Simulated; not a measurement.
Task: These are the eigenvalues of the occupied orbitals of an atom or ion with whole-number occupations (eV). All-electron calculation, scalar-relativistic Kohn-Sham, LDA (Slater exchange, Perdew-Wang correlation), spin-polarised, spherical densities, point nucleus. Program: a radial shooting solver on a logarithmic mesh with Libxc functionals.

1s up: -142874.6
1s down: -142874.4
2s up: -30391.11
2s down: -30387.74
2p up: -25187.39
2p down: -25184.34
3s up: -10380.44
3s down: -10378.04
3p up: -8947.309
3p down: -8944.683
3d up: -7891.307
3d down: -7888.033
4s up: -4900.353
4s down: -4891.830
4p up: -4374.829
4p down: -4366.434
4d up: -3955.075

Which element is it, and in what charge state? The configuration may be excited. Open shells, if any, are filled with parallel spins first.

Result: Z = 99, einsteinium, charge +61: Es61+ in [Kr] 4d2. The list shows which subshells hold electrons but not how many an open one holds; the 1s level, -5250.5 hartree, gives Z - s = 102.5 by -(Z - s)^2/2, which with screening and relativity narrows Z to a few neighbours, and the depths of the outer levels then fix element, charge and occupations together.

The calculation behind this took 0.24 s (wall time) on one thread (processor not recorded).
